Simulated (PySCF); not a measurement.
C$_{4}$H$_{10}$Si (SMILES C=C[SiH2]CC), singlet, geometry from GFN2-xTB; HF/6-31G, IEF-PCM(toluene) (PySCF).

Here is a job for PySCF.
```python
from pyscf import gto, scf, solvent

mol = gto.M(
    atom='''
Si   -0.048633   -0.033927   -0.596416
C    -1.625635   -0.642590    0.233837
C    -2.806451   -0.052180    0.144745
C     1.323203    0.082956    0.721524
C     2.661045    0.528915    0.143717
H    -0.273750    1.281371   -1.208275
H     0.354586   -0.995574   -1.634318
H    -1.555605   -1.549623    0.824098
H    -3.690760   -0.434175    0.633311
H    -2.943479    0.850991   -0.427594
H     1.453715   -0.886859    1.206248
H     1.025938    0.780353    1.507639
H     2.571603    1.509718   -0.317960
H     3.423236    0.586834    0.919817
H     3.002405   -0.170671   -0.616080
''',
    basis='6-31g',
    charge=0,
    spin=0,
    verbose=4,
)

mf = scf.RHF(mol)
mf = mf.PCM()
mf.with_solvent.method = 'IEF-PCM'
mf.with_solvent.eps = 2.3741
mf.with_solvent.vdw_scale = 1.4
mf.kernel()
```

Task: What does PySCF print? Leave out banner, timings and long lists.

Result: 
```
PySCF version 2.14.0

[INPUT] verbose = 4
[INPUT] num. atoms = 15
[INPUT] num. electrons = 48
[INPUT] charge = 0
[INPUT] spin (= nelec alpha-beta = 2S) = 0
[INPUT] symmetry False subgroup None
[INPUT] Mole.unit = angstrom
[INPUT] Symbol           X                Y                Z      unit          X                Y                Z       unit  Magmom
[INPUT]  1 Si    -0.048633000000  -0.033927000000  -0.596416000000 AA   -0.091903050616  -0.064112738228  -1.127062896309 Bohr   0.0
[INPUT]  2 C     -1.625635000000  -0.642590000000   0.233837000000 AA   -3.072004928507  -1.214319110384   0.441887887790 Bohr   0.0
[INPUT]  3 C     -2.806451000000  -0.052180000000   0.144745000000 AA   -5.303423772012  -0.098605909180   0.273528407900 Bohr   0.0
[INPUT]  4 C      1.323203000000   0.082956000000   0.721524000000 AA    2.500491277203   0.156764120389   1.363482752301 Bohr   0.0
[INPUT]  5 C      2.661045000000   0.528915000000   0.143717000000 AA    5.028646255143   0.999504493174   0.271585769444 Bohr   0.0
[INPUT]  6 H     -0.273750000000   1.281371000000  -1.208275000000 AA   -0.517312526600   2.421440253960  -2.283308833159 Bohr   0.0
[INPUT]  7 H      0.354586000000  -0.995574000000  -1.634318000000 AA    0.670070427605  -1.881362196738  -3.088413420447 Bohr   0.0
[INPUT]  8 H     -1.555605000000  -1.549623000000   0.824098000000 AA   -2.939667408004  -2.928363066327   1.557319519802 Bohr   0.0
[INPUT]  9 H     -3.690760000000  -0.434175000000   0.633311000000 AA   -6.974525591500  -0.820471840133   1.196784341674 Bohr   0.0
[INPUT] 10 H     -2.943479000000   0.850991000000  -0.427594000000 AA   -5.562369163409   1.608139924470  -0.808035552507 Bohr   0.0
[INPUT] 11 H      1.453715000000  -0.886859000000   1.206248000000 AA    2.747123213172  -1.675920621106   2.279478358304 Bohr   0.0
[INPUT] 12 H      1.025938000000   0.780353000000   1.507639000000 AA    1.938741840784   1.474653450483   2.849024804713 Bohr   0.0
[INPUT] 13 H      2.571603000000   1.509718000000  -0.317960000000 AA    4.859625371110   2.852953545326  -0.600857318567 Bohr   0.0
[INPUT] 14 H      3.423236000000   0.586834000000   0.919817000000 AA    6.468978499752   1.108955540583   1.738202214719 Bohr   0.0
[INPUT] 15 H      3.002405000000  -0.170671000000  -0.616080000000 AA    5.673723165025  -0.322521447406  -1.164222470822 Bohr   0.0

nuclear repulsion = 215.386883870133
number of shells = 47
number of NR pGTOs = 174
number of NR cGTOs = 69
basis = 6-31g
ecp = {}

******** <class 'pyscf.solvent._attach_solvent.PCMRHF'> ********
method = PCMRHF
initial guess = minao
damping factor = 0
level_shift factor = 0
DIIS = <class 'pyscf.scf.diis.CDIIS'>
diis_start_cycle = 1
diis_space = 8
diis_damp = 0
SCF conv_tol = 1e-09
SCF conv_tol_grad = None
SCF max_cycles = 50
direct_scf = True
direct_scf_tol = 1e-13
******** <class 'pyscf.solvent.pcm.PCM'> (In testing) ********

WARN: PCM is an experimental feature. It is still in testing.
Features and APIs may be changed in the future.

lebedev_order = 29 (302 grids per sphere)
eps = 2.3741
frozen = False
Set gradient conv threshold to 3.16228e-05
Initial guess from minao.
PCM E_diel = -4.72029044984845e-05
Solvent Energy = -4.72029044984845e-05
init E= -446.68910370228
  HOMO = -0.269025473415693  LUMO = 0.0434944312795649  gap/eV = 8.50410
PCM E_diel = -0.000508167902622447
Solvent Energy = -0.000508167902622447
cycle= 1 E= -446.045547063715  delta_E= 0.644  |g|= 0.29  |ddm|=  3.1
  HOMO = -0.378804815476226  LUMO = 0.136362605703369  gap/eV = 14.01842
PCM E_diel = -0.000546148754632915
Solvent Energy = -0.000546148754632915
cycle= 2 E= -446.081716403793  delta_E= -0.0362  |g|= 0.0721  |ddm|= 0.495
  HOMO = -0.365623689482562  LUMO = 0.15136640416277  gap/eV = 14.06802
PCM E_diel = -0.000563261857419859
Solvent Energy = -0.000563261857419859
cycle= 3 E= -446.084114383056  delta_E= -0.0024  |g|= 0.0154  |ddm|= 0.162
  HOMO = -0.369011713693515  LUMO = 0.148679769660008  gap/eV = 14.08710
PCM E_diel = -0.000572614652373671
Solvent Energy = -0.000572614652373671
cycle= 4 E= -446.084190826407  delta_E= -7.64e-05  |g|= 0.00361  |ddm|= 0.0211
  HOMO = -0.369034177949803  LUMO = 0.148526663419034  gap/eV = 14.08355
PCM E_diel = -0.000576407210512447
Solvent Energy = -0.000576407210512447
cycle= 5 E= -446.084196381  delta_E= -5.55e-06  |g|= 0.000989  |ddm|= 0.00778
  HOMO = -0.368756931386687  LUMO = 0.148720145811378  gap/eV = 14.08127
PCM E_diel = -0.000576783582339345
Solvent Energy = -0.000576783582339345
cycle= 6 E= -446.084196780278  delta_E= -3.99e-07  |g|= 0.000269  |ddm|= 0.00164
  HOMO = -0.368760106733992  LUMO = 0.148718152931455  gap/eV = 14.08130
PCM E_diel = -0.000576991220594937
Solvent Energy = -0.000576991220594937
cycle= 7 E= -446.08419681668  delta_E= -3.64e-08  |g|= 7.09e-05  |ddm|= 0.000516
  HOMO = -0.368751481830967  LUMO = 0.148718277423164  gap/eV = 14.08107
PCM E_diel = -0.000577008412752075
Solvent Energy = -0.000577008412752075
cycle= 8 E= -446.084196820351  delta_E= -3.67e-09  |g|= 1.53e-05  |ddm|= 0.000223
  HOMO = -0.368748214975776  LUMO = 0.148719766763914  gap/eV = 14.08102
PCM E_diel = -0.000576987178926327
Solvent Energy = -0.000576987178926327
cycle= 9 E= -446.084196820484  delta_E= -1.33e-10  |g|= 4.94e-06  |ddm|= 3.67e-05
  HOMO = -0.368748930713255  LUMO = 0.148719209195073  gap/eV = 14.08103
PCM E_diel = -0.000576980444877415
Solvent Energy = -0.000576980444877415
Extra cycle  E= -446.0841968205  delta_E= -1.53e-11  |g|= 2.36e-06  |ddm|= 1.06e-05
converged SCF energy = -446.0841968205
```
